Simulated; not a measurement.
K4+, configuration [Ne] 3s2 3p3. All-electron calculation, Dirac Kohn-Sham, LDA (Slater exchange, Perdew-Wang correlation), spin-unpolarised, spherical densities, point nucleus; open shells fill j = l - 1/2 first. Program: a radial shooting solver on a logarithmic mesh with Libxc functionals.

Unscreened Slater integrals over Kohn-Sham orbitals (cm^-1). Large and small components are both included.

integral,value
"F0(3p3/2,3p3/2)",159150
"F2(3p3/2,3p3/2)",80869
"F0(3p3/2,3p1/2)",159510
"G2(3p3/2,3p1/2)",81015
"F0(3p3/2,3s1/2)",163650
"G1(3p3/2,3s1/2)",109390
"F0(3p3/2,2p3/2)",214990
"F2(3p3/2,2p3/2)",42581
"G0(3p3/2,2p3/2)",17338
"G2(3p3/2,2p3/2)",17777
"F0(3p1/2,3p1/2)",159860
"F0(3p1/2,3s1/2)",164040
"G1(3p1/2,3s1/2)",109650
"F0(3p1/2,2p3/2)",215860
"G2(3p1/2,2p3/2)",17775
"F0(3s1/2,3s1/2)",168650
"F0(3s1/2,2p3/2)",223280
"G1(3s1/2,2p3/2)",18812
"F0(2p3/2,2p3/2)",573250
"F2(2p3/2,2p3/2)",267350

Time and hardware: the run behind this took 0.09 s on one thread of Arm Neoverse N1. The host was shared, so the time is rough.
